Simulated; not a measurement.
Two structures of CH$_{8}$NOSi, doublet, reached by relaxing down either side of one saddle point (PBE0-D4/def2-TZVP). Energies are electronic, without zero-point energy. Basis: def2-TZVPP and def2-QZVPP; cores frozen in the correlated methods; orbitals are unrestricted. Extrapolation: Hartree–Fock as exp(−7.88 √X), correlation as X^−2.97. First:

```
12
angstrom
H 0.6127 2.0952 -0.1309
Si 1.4530 0.9804 0.4112
N 1.5729 -0.4192 -0.5690
O -1.3639 -1.4549 -0.8071
C -2.0739 -0.6885 0.0586
H 0.8410 0.5970 1.7130
H 2.8189 1.5234 0.6292
H 0.7417 -0.9679 -0.7472
H 2.1866 -0.4138 -1.3675
H -2.1144 0.3183 -0.4041
H -1.5636 -0.5469 1.0227
H -3.1113 -1.0233 0.1910
```

Second:

H1  (-0.892, -1.090, 1.253)
Si2  (1.703, 1.258, 0.058)
N3  (1.695, -0.341, -0.565)
O4  (-1.057, -1.200, 0.313)
C5  (-1.979, -0.211, -0.102)
H6  (1.010, 1.211, 1.385)
H7  (3.121, 1.695, 0.242)
H8  (0.832, -0.871, -0.506)
H9  (2.246, -0.586, -1.371)
H10  (-2.157, -0.368, -1.166)
H11  (-1.587, 0.803, 0.037)
H12  (-2.936, -0.300, 0.424)
(Å)

Q: Which bonds change from the first to the second?

A: SiNH₅ ([NH2][SiH3]) + CH₃O ([CH3][O]) → SiNH₄ ([NH2][SiH2]) + CH₄O ([CH3][OH]); bonds formed: H1–O4; bonds broken: H1–Si2.

Q: Give the saddle point's structure and its height above each. (To be estimated.)

A: By the calculation: 0.315 eV above the first and 1.143 eV above the second (CCSD(T) at an estimated basis limit (MP2 extrapolated from triple and quadruple zeta, plus CCSD(T) − MP2 in triple zeta)).
```
atom    x (Å)    y (Å)    z (Å)
  H1  -0.1323   0.1473   1.1262
 Si2   1.3286   0.4844   0.7343
  N3   1.7820  -0.0910  -0.8172
  O4  -1.5475  -0.5277   1.0613
  C5  -2.0023  -0.3098  -0.2184
  H6   2.2093  -0.1470   1.7513
  H7   1.4695   1.9650   0.7289
  H8   1.9077  -1.0756  -0.9858
  H9   1.4891   0.3907  -1.6512
 H10  -2.9589  -0.8500  -0.2953
 H11  -1.3420  -0.7337  -0.9896
 H12  -2.2032   0.7474  -0.4444
```

No T1 diagnostic of these runs exceeds 0.021. ⟨S²⟩ of the unrestricted Hartree–Fock references: 0.76 to 0.77 (a pure state has 0.75).

Radical steps of this kind take place in plasma deposition and etching.

Labels in which every atom is bracketed show which atoms are joined, not bond orders.

For scale, one of the runs: CCSD(T)/def2-TZVPP, 247 basis functions, launched by `dft run in.yaml --threads 8 --pin off --events-out ev --progress --plain --max-ram 19148MiB`. Time: 3.5 min of wall clock on 8 CPU threads of an AMD EPYC 7B13; the host was shared. Peak host memory: 14 GiB.
